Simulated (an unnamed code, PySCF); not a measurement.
C2H5InO, SMILES C=[CH][InH][OH]. Atoms are numbered in the order given.

```xyz
9

In    -0.4902     0.3008    -0.0758
H     -1.9520     1.1485    -0.3630
C      0.5219    -1.3131    -1.0563
C      1.6854    -1.7852    -0.5938
H      0.0957    -1.7753    -1.9554
H      2.2199    -2.6111    -1.0811
H      2.1722    -1.3741     0.2990
O      0.4769     0.9862     1.5452
H      1.3029     0.5264     1.7293
```

Geometry optimised at PBE0-D3(BJ)/def2-SVP. The structure was generated by enumeration; whether it is a known compound was not checked. The def2 effective core potentials stand for the cores of In; spin–orbit coupling is left out. The values are those of a single conformer.

Two levels are set side by side: PBE-D3(BJ)/def2-SVP (unnamed code) and PBE0-D3(BJ)/def2-SVP (unnamed code). Each level has its own optimised geometry; the coordinates shown are those of the second. Frequencies come from the Hessian of PySCF at each geometry. Differences are taken from unrounded values.

```tsv
quantity	PBE0-D3(BJ)
mean bond length (Å)	1.432
bond In1–C3 (Å)	2.143
bond In1–O8 (Å)	2.008
bond C3–C4 (Å)	1.338
bond In1–H2 (Å)	1.714
bond C3–H5 (Å)	1.097
bond C4–H6 (Å)	1.098
bond C4–H7 (Å)	1.097
bond O8–H9 (Å)	0.963
highest harmonic wavenumber (cm⁻¹)	3903
mean harmonic wavenumber (cm⁻¹)	1263
zero-point energy (kcal/mol)	37.91
```

### Question
What does PBE-D3(BJ) give, and how far is it from PBE0-D3(BJ)? (An estimate is asked for; the answer gives what the named calculation found.)

### Answer

```csv
quantity,PBE-D3(BJ),PBE-D3(BJ) minus PBE0-D3(BJ)
mean bond length (Å),1.445,0.013
bond In1–C3 (Å),2.160,0.018
bond In1–O8 (Å),2.035,0.026
bond C3–C4 (Å),1.347,0.009
bond In1–H2 (Å),1.727,0.013
bond C3–H5 (Å),1.105,0.008
bond C4–H6 (Å),1.106,0.008
bond C4–H7 (Å),1.105,0.008
bond O8–H9 (Å),0.976,0.013
highest harmonic wavenumber (cm⁻¹),3711,-191
mean harmonic wavenumber (cm⁻¹),1217,-46
zero-point energy (kcal/mol),36.53,-1.39
```

Exact exchange shortens and stiffens bonds; PBE has none. Differences between two approximate levels are no errors against the true value.
